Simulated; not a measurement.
Consider the redistribution: `[BH2][GeH2][CH2][SiH3]` + `BC(=C)Br` → `[BH2][GeH2][Br]` + `BC(=C)C[SiH3]`.

Calculated with an electronic-structure code (gas phase, PBE0-D4/def2-TZVP geometries, no zero-point term in ΔE). CCSD(T)/CBS adds triple-zeta CCSD(T) − MP2 to the extrapolated MP2 energy (def2 sets, frozen cores). DFT in def2-TZVPP. For Br, Ge outer-core shells are correlated without core-valence functions, which leaves a few kJ/mol of doubt a bond. Scalar relativity is left out up to krypton. Each species was taken in one conformer, which may not be the lowest.

**Question.** Is it downhill or uphill in electronic energy at CCSD(T)/CBS, and by how much? (Estimate.)

**Answer.** The program gave: Downhill: ΔE = -100.3 kJ/mol.

**Question.** What do these levels give: ωB97M-V, r2SCAN, PBE0, MP2/def2-TZVPP, SCS-MP2/def2-TZVPP, SCS-MP2/def2-QZVPP? (Best estimate.)

**Answer.** Computed: ωB97M-V -106.9, r2SCAN -104.8, PBE0 -107.7, MP2/def2-TZVPP -100.1, SCS-MP2/def2-TZVPP -101.3, SCS-MP2/def2-QZVPP -102.1 kJ/mol.

Largest T1 diagnostic among the species: 0.011.

In def2-TZVPP, CCSD(T) changes the Hartree–Fock value by +25.9 kJ/mol (the triples alone add +3.4 kJ/mol) and MP2 changes it by +25.0 kJ/mol. From PBE to PBE0 (25 % exact exchange), in def2-TZVPP and without D4, ΔE moves by −6.7 kJ/mol.

Wall times of runs on species here (7 to 14 atoms): PBE0-D4/def2-TZVPP single point (4 runs), 2.1 to 4 s each; PBE0-D4/def2-TZVP vibrational analysis (3 runs), 2.1 to 3.2 min each. They ran on 2 to 4 threads of various Arm Neoverse and Intel Xeon processors. The hosts were shared, so the times are rough. The program was a development build.
